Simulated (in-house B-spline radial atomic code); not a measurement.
Whole-atom quantities along the 68-electron series, configuration [Xe] 4f14. Breit and QED terms are first order and not part of the total energy; the density at the nucleus is averaged over the nuclear charge. Computed with an all-electron radial atomic-structure program (B-spline basis): Dirac-Hartree-Fock, average of the configuration, finite nuclei.

For ions that NIST doesn't list, the configuration is carried over from the isoelectronic series.

```json
{"ion": "Rn18+", "Z": "86", "E/Z² (Eh)": "-3.1764", "Σ<r²> (bohr²)": "11.697", "n(0)/Z³ (bohr⁻³)": "5.2748", "Lamb diamagnetic shielding (ppm)": "12155.3", "repulsion over attraction": "0.12829", "Breit energy (eV)": "779.13", "self-energy (eV)": "693.29", "vacuum polarisation (eV)": "-148.99", "Dirac less non-relativistic energy (Eh)": "-1735.21"}
{"ion": "Fr19+", "Z": "87", "E/Z² (Eh)": "-3.1951", "Σ<r²> (bohr²)": "11.158", "n(0)/Z³ (bohr⁻³)": "5.5238", "Lamb diamagnetic shielding (ppm)": "12382.9", "repulsion over attraction": "0.12688", "Breit energy (eV)": "811.96", "self-energy (eV)": "727.34", "vacuum polarisation (eV)": "-158.73", "Dirac less non-relativistic energy (Eh)": "-1832"}
{"ion": "Ra20+", "Z": "88", "E/Z² (Eh)": "-3.2138", "Σ<r²> (bohr²)": "10.658", "n(0)/Z³ (bohr⁻³)": "5.7764", "Lamb diamagnetic shielding (ppm)": "12613.7", "repulsion over attraction": "0.12547", "Breit energy (eV)": "845.85", "self-energy (eV)": "762.92", "vacuum polarisation (eV)": "-169.08", "Dirac less non-relativistic energy (Eh)": "-1933.26"}
{"ion": "Ac21+", "Z": "89", "E/Z² (Eh)": "-3.2326", "Σ<r²> (bohr²)": "10.192", "n(0)/Z³ (bohr⁻³)": "6.0866", "Lamb diamagnetic shielding (ppm)": "12848.3", "repulsion over attraction": "0.12407", "Breit energy (eV)": "880.86", "self-energy (eV)": "800.1", "vacuum polarisation (eV)": "-180.18", "Dirac less non-relativistic energy (Eh)": "-2039.51"}
{"ion": "Th22+", "Z": "90", "E/Z² (Eh)": "?", "Σ<r²> (bohr²)": "?", "n(0)/Z³ (bohr⁻³)": "?", "Lamb diamagnetic shielding (ppm)": "?", "repulsion over attraction": "?", "Breit energy (eV)": "?", "self-energy (eV)": "?", "vacuum polarisation (eV)": "?", "Dirac less non-relativistic energy (Eh)": "?"}
{"ion": "Pa23+", "Z": "91", "E/Z² (Eh)": "-3.2701", "Σ<r²> (bohr²)": "9.35", "n(0)/Z³ (bohr⁻³)": "6.6891", "Lamb diamagnetic shielding (ppm)": "13327.8", "repulsion over attraction": "0.12127", "Breit energy (eV)": "954.26", "self-energy (eV)": "879.52", "vacuum polarisation (eV)": "-204.41", "Dirac less non-relativistic energy (Eh)": "-2266.57"}
{"ion": "U24+", "Z": "92", "E/Z² (Eh)": "-3.2888", "Σ<r²> (bohr²)": "8.9685", "n(0)/Z³ (bohr⁻³)": "6.9209", "Lamb diamagnetic shielding (ppm)": "13572.3", "repulsion over attraction": "0.11988", "Breit energy (eV)": "992.65", "self-energy (eV)": "921.93", "vacuum polarisation (eV)": "-217.44", "Dirac less non-relativistic energy (Eh)": "-2387.38"}
{"ion": "Np25+", "Z": "93", "E/Z² (Eh)": "-3.3077", "Σ<r²> (bohr²)": "8.6101", "n(0)/Z³ (bohr⁻³)": "7.3571", "Lamb diamagnetic shielding (ppm)": "13822.8", "repulsion over attraction": "0.11849", "Breit energy (eV)": "1032.41", "self-energy (eV)": "966.37", "vacuum polarisation (eV)": "-231.86", "Dirac less non-relativistic energy (Eh)": "-2514.96"}
{"ion": "Pu26+", "Z": "94", "E/Z² (Eh)": "-3.3265", "Σ<r²> (bohr²)": "8.2731", "n(0)/Z³ (bohr⁻³)": "7.6206", "Lamb diamagnetic shielding (ppm)": "14075.7", "repulsion over attraction": "0.11711", "Breit energy (eV)": "1073.29", "self-energy (eV)": "1012.83", "vacuum polarisation (eV)": "-246.62", "Dirac less non-relativistic energy (Eh)": "-2647.05"}
{"ion": "Am27+", "Z": "95", "E/Z² (Eh)": "-3.3455", "Σ<r²> (bohr²)": "7.9556", "n(0)/Z³ (bohr⁻³)": "8.0105", "Lamb diamagnetic shielding (ppm)": "14334.1", "repulsion over attraction": "0.11573", "Breit energy (eV)": "1115.55", "self-energy (eV)": "1061.46", "vacuum polarisation (eV)": "-262.69", "Dirac less non-relativistic energy (Eh)": "-2785.9"}
{"ion": "Cm28+", "Z": "96", "E/Z² (Eh)": "-3.3646", "Σ<r²> (bohr²)": "7.656", "n(0)/Z³ (bohr⁻³)": "8.5156", "Lamb diamagnetic shielding (ppm)": "14598.3", "repulsion over attraction": "0.11435", "Breit energy (eV)": "1159.23", "self-energy (eV)": "1112.35", "vacuum polarisation (eV)": "-280.14", "Dirac less non-relativistic energy (Eh)": "-2931.71"}
{"ion": "Bk29+", "Z": "97", "E/Z² (Eh)": "?", "Σ<r²> (bohr²)": "?", "n(0)/Z³ (bohr⁻³)": "?", "Lamb diamagnetic shielding (ppm)": "?", "repulsion over attraction": "?", "Breit energy (eV)": "?", "self-energy (eV)": "?", "vacuum polarisation (eV)": "?", "Dirac less non-relativistic energy (Eh)": "?"}
{"ion": "Cf30+", "Z": "98", "E/Z² (Eh)": "-3.4031", "Σ<r²> (bohr²)": "7.1053", "n(0)/Z³ (bohr⁻³)": "9.4338", "Lamb diamagnetic shielding (ppm)": "15140", "repulsion over attraction": "0.11161", "Breit energy (eV)": "1250.66", "self-energy (eV)": "1221.05", "vacuum polarisation (eV)": "-317.98", "Dirac less non-relativistic energy (Eh)": "-3242.18"}
{"ion": "Es31+", "Z": "99", "E/Z² (Eh)": "-3.4225", "Σ<r²> (bohr²)": "6.8517", "n(0)/Z³ (bohr⁻³)": "9.9465", "Lamb diamagnetic shielding (ppm)": "15419.1", "repulsion over attraction": "0.11025", "Breit energy (eV)": "1298.59", "self-energy (eV)": "1279.11", "vacuum polarisation (eV)": "-338.87", "Dirac less non-relativistic energy (Eh)": "-3408.09"}
{"ion": "Fm32+", "Z": "100", "E/Z² (Eh)": "-3.442", "Σ<r²> (bohr²)": "6.6113", "n(0)/Z³ (bohr⁻³)": "10.46", "Lamb diamagnetic shielding (ppm)": "15703.6", "repulsion over attraction": "0.10889", "Breit energy (eV)": "1348.01", "self-energy (eV)": "1339.82", "vacuum polarisation (eV)": "-361.06", "Dirac less non-relativistic energy (Eh)": "-3581.26"}
{"ion": "Md33+", "Z": "101", "E/Z² (Eh)": "-3.4616", "Σ<r²> (bohr²)": "6.383", "n(0)/Z³ (bohr⁻³)": "11.041", "Lamb diamagnetic shielding (ppm)": "15994.6", "repulsion over attraction": "0.10754", "Breit energy (eV)": "1399.06", "self-energy (eV)": "1403.4", "vacuum polarisation (eV)": "-384.91", "Dirac less non-relativistic energy (Eh)": "-3762.52"}
{"ion": "No34+", "Z": "102", "E/Z² (Eh)": "-3.4814", "Σ<r²> (bohr²)": "6.166", "n(0)/Z³ (bohr⁻³)": "11.664", "Lamb diamagnetic shielding (ppm)": "16292.1", "repulsion over attraction": "0.10618", "Breit energy (eV)": "1451.75", "self-energy (eV)": "1470.01", "vacuum polarisation (eV)": "-410.42", "Dirac less non-relativistic energy (Eh)": "-3951.97"}
{"ion": "Lr35+", "Z": "103", "E/Z² (Eh)": "-3.5014", "Σ<r²> (bohr²)": "5.9596", "n(0)/Z³ (bohr⁻³)": "12.266", "Lamb diamagnetic shielding (ppm)": "16595.6", "repulsion over attraction": "0.10484", "Breit energy (eV)": "1506.08", "self-energy (eV)": "1539.83", "vacuum polarisation (eV)": "-437.42", "Dirac less non-relativistic energy (Eh)": "-4149.48"}
{"ion": "Rf36+", "Z": "104", "E/Z² (Eh)": "-3.5216", "Σ<r²> (bohr²)": "5.763", "n(0)/Z³ (bohr⁻³)": "12.973", "Lamb diamagnetic shielding (ppm)": "16907", "repulsion over attraction": "0.10349", "Breit energy (eV)": "1562.23", "self-energy (eV)": "1613.19", "vacuum polarisation (eV)": "-466.61", "Dirac less non-relativistic energy (Eh)": "-4356.41"}
{"ion": "Db37+", "Z": "105", "E/Z² (Eh)": "-3.542", "Σ<r²> (bohr²)": "5.5756", "n(0)/Z³ (bohr⁻³)": "13.73", "Lamb diamagnetic shielding (ppm)": "17226.1", "repulsion over attraction": "0.10214", "Breit energy (eV)": "1620.23", "self-energy (eV)": "1690.36", "vacuum polarisation (eV)": "-497.88", "Dirac less non-relativistic energy (Eh)": "-4572.73"}
{"ion": "Sg38+", "Z": "106", "E/Z² (Eh)": "-3.5626", "Σ<r²> (bohr²)": "5.3969", "n(0)/Z³ (bohr⁻³)": "14.541", "Lamb diamagnetic shielding (ppm)": "17553.2", "repulsion over attraction": "0.1008", "Breit energy (eV)": "1680.13", "self-energy (eV)": "1771.66", "vacuum polarisation (eV)": "-531.4", "Dirac less non-relativistic energy (Eh)": "-4798.85"}
{"ion": "Bh39+", "Z": "107", "E/Z² (Eh)": "?", "Σ<r²> (bohr²)": "?", "n(0)/Z³ (bohr⁻³)": "?", "Lamb diamagnetic shielding (ppm)": "?", "repulsion over attraction": "?", "Breit energy (eV)": "?", "self-energy (eV)": "?", "vacuum polarisation (eV)": "?", "Dirac less non-relativistic energy (Eh)": "?"}
{"ion": "Hs40+", "Z": "108", "E/Z² (Eh)": "-3.6046", "Σ<r²> (bohr²)": "5.063", "n(0)/Z³ (bohr⁻³)": "16.374", "Lamb diamagnetic shielding (ppm)": "18233.9", "repulsion over attraction": "0.098115", "Breit energy (eV)": "1806.02", "self-energy (eV)": "1946.81", "vacuum polarisation (eV)": "-606.08", "Dirac less non-relativistic energy (Eh)": "-5282.66"}
{"ion": "Mt41+", "Z": "109", "E/Z² (Eh)": "-3.6259", "Σ<r²> (bohr²)": "4.907", "n(0)/Z³ (bohr⁻³)": "17.263", "Lamb diamagnetic shielding (ppm)": "18586.3", "repulsion over attraction": "0.096783", "Breit energy (eV)": "1872.01", "self-energy (eV)": "2040.23", "vacuum polarisation (eV)": "-646.86", "Dirac less non-relativistic energy (Eh)": "-5540.06"}
```

Problem. Fill in the row of Th22+.

Solution. E/Z² (Eh): -3.2513; Σ<r²> (bohr²): 9.7571; n(0)/Z³ (bohr⁻³): 6.3193; Lamb diamagnetic shielding (ppm): 13085.6; repulsion over attraction: 0.12267; Breit energy (eV): 916.94; self-energy (eV): 838.91; vacuum polarisation (eV): -191.76; Dirac less non-relativistic energy (Eh): -2150.1.

Problem. Fill in the row of Bk29+.

Solution. E/Z² (Eh): -3.3838; Σ<r²> (bohr²): 7.373; n(0)/Z³ (bohr⁻³): 8.9742; Lamb diamagnetic shielding (ppm): 14866.6; repulsion over attraction: 0.11298; Breit energy (eV): 1204.24; self-energy (eV): 1165.51; vacuum polarisation (eV): -298.49; Dirac less non-relativistic energy (Eh): -3083.6.

Problem. Fill in the row of Bh39+.

Solution. E/Z² (Eh): -3.5835; Σ<r²> (bohr²): 5.2262; n(0)/Z³ (bohr⁻³): 15.41; Lamb diamagnetic shielding (ppm): 17888.8; repulsion over attraction: 0.099459; Breit energy (eV): 1742.03; self-energy (eV): 1857.41; vacuum polarisation (eV): -567.34; Dirac less non-relativistic energy (Eh): -5035.24.

Problem. With what power of Z does the column «Σ<r²> (bohr²)» change over this range?

Solution. A fit of the logarithm of its size against log Z from Z = 86 to 109 has slope -3.65. Unscreened non-relativistic hydrogenic orbitals would give -2.

Timing: 48 timed runs behind this took 0.06 to 2.1 s of wall time each (median 0.3 s), on one thread (processor not recorded).
